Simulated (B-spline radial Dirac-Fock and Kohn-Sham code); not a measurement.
Method: Dirac-Fock orbitals of the configuration average with a finite nucleus. Computed with a radial B-spline solver.

Question: This computed X-ray form factor belongs to an atom or ion in its tabulated ground configuration. Which?

```
sin θ/λ (Å⁻¹)      f₀
          0.2  23.914
          0.3  23.806
          0.6  23.238
            1  21.967
          1.4  20.241
            2  17.190
            3  12.242
          3.5  10.267
            4   8.717
```

Answer: Bk⁷³⁺, with 24 electrons in [Ar] 3d6. f₀ tends to the number of electrons as s goes to zero, which the first rows give only roughly, and the rate of fall reflects the nuclear charge, 97.
